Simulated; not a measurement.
Ra+, configuration [Rn] 7p1 (not the ground configuration).

Calculated with a radial shooting solver on a logarithmic mesh with Libxc functionals: Dirac Kohn-Sham, PBE, spin-unpolarised, spherical densities, point nucleus; open shells fill j = l - 1/2 first.

Energy parts (eV):
| part | energy |
|---|---|
| total | -681644.66 |
| kinetic | 817721.89 |
| electron-nucleus | -1743949.48 |
| Hartree | 256597.72 |
| exchange-correlation | -12014.79 |

Orbitals (lengths in bohr, moments of r in powers of bohr; <r^-3> diverges for s and p1/2):
\begin{tabular}{lrrrr}
orbital & occ. & eigenvalue (eV) & <r^-3> & <1/r> \\ \hline
1s1/2 & 2 & -104029.9 & - & 113.8 \\
2s1/2 & 2 & -19103.05 & - & 28.49 \\
2p1/2 & 2 & -18389.27 & - & 28.40 \\
2p3/2 & 4 & -15312.59 & 30080 & 21.65 \\
3s1/2 & 2 & -4742.419 & - & 10.40 \\
3p1/2 & 2 & -4419.472 & - & 10.30 \\
3p3/2 & 4 & -3719.085 & 7319 & 8.523 \\
3d3/2 & 4 & -3201.215 & 1296 & 8.426 \\
3d5/2 & 6 & -3056.062 & 1022 & 8.052 \\
4s1/2 & 2 & -1168.264 & - & 4.445 \\
4p1/2 & 2 & -1025.009 & - & 4.331 \\
4p3/2 & 4 & -846.7145 & 1879 & 3.719 \\
4d3/2 & 4 & -616.6770 & 308.2 & 3.533 \\
4d5/2 & 6 & -583.5776 & 236.9 & 3.402 \\
4f5/2 & 6 & -282.5003 & 56.29 & 3.112 \\
4f7/2 & 8 & -274.2712 & 52.96 & 3.062 \\
5s1/2 & 2 & -248.0269 & - & 1.928 \\
5p1/2 & 2 & -194.8398 & - & 1.813 \\
5p3/2 & 4 & -155.7466 & 409.3 & 1.589 \\
5d3/2 & 4 & -78.7837 & 52.65 & 1.352 \\
5d5/2 & 6 & -73.2359 & 39.85 & 1.304 \\
6s1/2 & 2 & -41.3866 & - & 0.7857 \\
6p1/2 & 2 & -27.3060 & - & 0.6832 \\
6p3/2 & 4 & -21.5899 & 57.89 & 0.5959 \\
7p1/2 & 1 & -5.6586 & - & 0.2360 \\
7p3/2 & 0 & -5.0162 & 6.797 & 0.2139 \\
\end{tabular}

The highest occupied level is 7p1/2 at -5.659 eV. Summed over all electrons, <r^2> = 89.06 bohr^2, which gives a Langevin (diamagnetic) susceptibility term of -70.5 x 10^-6 cm^3/mol. The density falls to 0.001 e/bohr^3 at r = 4.82 bohr.

The run behind this took 0.19 s of wall time on one thread (processor not recorded).
